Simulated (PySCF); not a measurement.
EPR parameters of C3H7S3Si

Species: C3H7S3Si (doublet state).
Geometry (GFN2-xTB, Å), atoms numbered from 1 in this order:
```
atom  x, y, z in Å
Si1    2.225    0.922    1.264
S2     0.223    0.195    1.430
C3    -0.429    0.575   -0.350
C4    -1.866    0.548   -0.406
S5    -2.623   -0.956   -0.697
C6    -1.064   -1.861   -0.994
S7     0.199   -0.675   -1.504
H8     2.761    0.719    2.595
H9     2.898    0.147    0.230
H10    2.125    2.327    0.881
H11    0.005    1.540   -0.594
H12   -2.479    1.350   -0.048
H13   -0.765   -2.328   -0.055
H14   -1.211   -2.602   -1.774
```

The hyperfine couplings belong to this conformer and change with its torsions.

The species is `[C@H]1(S[SiH3])SCS[CH]1` [radical].

Computed, not measured: UKS B3LYP, pcH-1 on C H S Si, non-relativistic, mean-field spin-orbit, GIAO in PySCF. One conformer (not necessarily the lowest) at the GFN2-xTB geometry, without solvent, vibrations or thermal averaging. Couplings are sensitive to structure, and on GFN2-xTB geometries they can be far from those on DFT ones. No stability test was run, so a lower SCF solution isn't excluded.

```json
{"g1, g2, g3": "2.00042, 2.00653, 2.00995", "g_iso": "2.00563", "Form of g": "rhombic: the two nearest values differ by 36 % of g3 − g1", "⟨S²⟩": "0.7549 (exact 0.7500)", "α and β electrons": "44, 43", "HOMO–LUMO gap, α and β orbitals": "4.55, 4.06 eV"}
```

Isotropic coupling and dipolar principal values T1 to T3, in MHz:

```csv
atom,isotope,a_iso,of which spin–orbit,T1,T2,T3,Mulliken spin population
Si1,29Si,-2.1,0.0,-2.8,1.3,1.5,0.01
S2,33S,40.1,0.0,-11.1,-10.6,21.7,0.10
C3,13C,-21.2,0.0,-4.3,0.1,4.2,-0.06
C4,13C,92.3,0.3,-65.1,-63.9,129.0,0.73
S5,33S,6.9,-0.5,-26.6,-22.2,48.9,0.21
C6,13C,-0.9,0.0,-1.1,0.2,0.9,-0.01
S7,33S,0.5,0.0,-4.5,-2.9,7.3,0.03
H8,1H,8.6,0.0,-1.0,-0.3,1.2,0.00
H9,1H,-0.8,0.0,-0.9,-0.4,1.4,0.00
H10,1H,0.2,0.0,-1.0,-0.5,1.5,0.00
H11,1H,24.3,0.0,-5.0,-2.7,7.8,0.01
H12,1H,-47.1,0.1,-29.8,-1.5,31.4,-0.03
H13,1H,21.5,0.0,-2.4,-1.5,3.9,0.01
H14,1H,1.6,0.0,-1.9,-1.5,3.4,0.00
```

Largest spin populations (Mulliken): C4 (+0.73), S5 (+0.21), S2 (+0.10) and C3 (-0.06). The angles at C4 add up to 358.3°, so it is nearly planar; its axial dipolar tensor and the negative coupling of its proton fit spin in a p orbital normal to that plane.

Under fast tumbling the dipolar parts average out, and these isotropic splittings remain: 1 × 1H (H12, I = 1/2, 2 lines) with 1.68 mT, 1 × 1H (H11, I = 1/2, 2 lines) with 0.87 mT, 1 × 1H (H13, I = 1/2, 2 lines) with 0.76 mT, 3 × 1H (H8/H9/H10, I = 1/2, 4 lines) with 0.10 mT and 1 × 1H (H14, I = 1/2, 2 lines) with 0.06 mT.

Nuclei that the bonding pattern makes equivalent are averaged, as if the motion that swaps them (rotation, inversion, ring flip) were fast. The three 1H nuclei of mean +2.7 MHz run from -0.8 to 8.6 MHz in the frozen geometry.

The 33S coupling of S2 (40.1 MHz) shows only in satellite lines or after enrichment, since that isotope makes up about 0.76 % of natural sulfur.

The 13C coupling of C4 (92.3 MHz) shows only in satellite lines or after enrichment, since that isotope makes up about 1.07 % of natural carbon.

Hardware: one thread, Arm Neoverse V1 (aarch64), on a shared host. Cost: 1.9 min wall (grids of density and orbitals included), 1.1 GiB resident at most.
